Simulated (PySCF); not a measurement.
Match each property card to its molecule.

Structures:
1. `[CH]1c2ccccc2[CH+]c2ccccc21` [radical]
2. `C#CC#CC=O`
3. `c1(C(O)=O)ccccc1C`
4. `C1CS[SiH2]S1`

Card P (geometry PBE0-D3(BJ)/def2-SVP):
- Rotational constants A, B, C: 2.230, 1.215, 0.790 GHz
- Static isotropic polarisability (B3LYP/def2-SVPD): 102.0 au
- Isotropic shieldings of nuclei other than C and H, by class (GIAO B3LYP/pcSseg-1): -100 (1 O), 123 (1 O) ppm
- HOMO energy (B3LYP/def2-SVPD): -7.13 eV
- Strongest line among the 10 lowest singlet transitions (TDDFT B3LYP/def2-SVPD): S6 at 6.51 eV (190 nm, f = 0.477)
- Vertical ionisation energy (ΔSCF B3LYP/def2-SVPD): 9.09 eV

Card Q (geometry PBE0-D3(BJ)/def2-SVP):
- Rotational constants A, B, C: 3.559, 2.526, 1.575 GHz
- Static isotropic polarisability (B3LYP/def2-SVPD): 89.8 au
- Isotropic shieldings of nuclei other than C and H, by class (GIAO B97-2/pcSseg-2): 347 (1 Si), 619 (2 S) ppm
- Lowest singlet excitation (TDDFT B3LYP/def2-SVPD): 5.08 eV (244 nm, f = 0.001)
- Lowest triplet excitation (Tamm–Dancoff) (TDA B3LYP/def2-SVPD): 4.76 eV
- Dipole moment (B3LYP/def2-SVPD): 1.48 D
- Strongest line among the 10 lowest singlet transitions (TDDFT B3LYP/def2-SVPD): S8 at 6.65 eV (187 nm, f = 0.032)

Card R (geometry PBE0-D3(BJ)/def2-SVP):
- Rotational constants A, B, C: 55.026, 1.333, 1.302 GHz
- Dipole moment (PBE0-D3(BJ)/def2-SVP): 3.22 D
- Point group: Cs

Card S (geometry PBE0-D3(BJ)/def2-SVP):
- Rotational constants A, B, C: 2.155, 0.452, 0.374 GHz
- Isotropic g value (unrestricted B3LYP/IGLO-III on C, pcH-1 on H, mean-field spin–orbit): 2.00252
- Largest isotropic hyperfine couplings (means over sets of like nuclei) (unrestricted B3LYP/IGLO-III on C, pcH-1 on H): 13C +21.4 (×2), 1H -18.5 (×2), 13C -12.2 (×4), 1H -9.5 (×4), 13C +9.1 (×4) MHz
- Point group: D2h

Species are written as SMILES; each is one conformer at its optimised geometry, gas phase, non-relativistic unless stated; the electronic structure was computed with PySCF and density fitting. Hyperfine couplings of like nuclei are means over topologically equivalent atoms, whose single values can differ widely in one geometry. NMR classes are plain means over equivalent atoms (diastereotopic ones count apart unless rotation or inversion swaps them), as if these changed places fast.

**Question.** Which card belongs to which structure?

**Answer.** P = 3, Q = 4, R = 2, S = 1. What ties each card to its structure:
- 1 (card S), [C14H10]+, monoisotopic mass 178.1 u, 14 heavy atoms: point group D2h; an asymmetric top with C = 0.374 GHz, the lowest such constant on the cards; an open shell with its largest isotropic coupling to 13C.
- 2 (card R), C5H2O, monoisotopic mass 78.0 u, 6 heavy atoms: point group Cs; an asymmetric top with C = 1.302 GHz; dipole 3.22 D.
- 3 (card P), C8H8O2, monoisotopic mass 136.1 u, 10 heavy atoms: an asymmetric top with C = 0.790 GHz; polarisability 102.0 au for 72 electrons.
- 4 (card Q), C2H6S2Si, monoisotopic mass 122.0 u, 5 heavy atoms: an asymmetric top with C = 1.575 GHz, the highest such constant on the cards; polarisability 89.8 au for 64 electrons; dipole 1.48 D.

Time and hardware: 9 timed runs behind this (inputs of 8 to 24 atoms) took 20 s to 8.6 min of wall time each (median 33 s), on one thread of Arm Neoverse V2 (where recorded). Of these: B97-2/pcSseg-2 NMR shielding (11 atoms), 30 s; B3LYP/pcSseg-1 NMR shielding (18 atoms), 33 s; PBE0-D3(BJ)/def2-SVP geometry optimisation (4 runs, 8 to 24 atoms), 20 s to 7 min each; TDDFT B3LYP/def2-SVPD (2 runs, 11 to 18 atoms), 30 s to 8.6 min each. Each time covers all that its run computed. Some hosts were shared with other jobs.
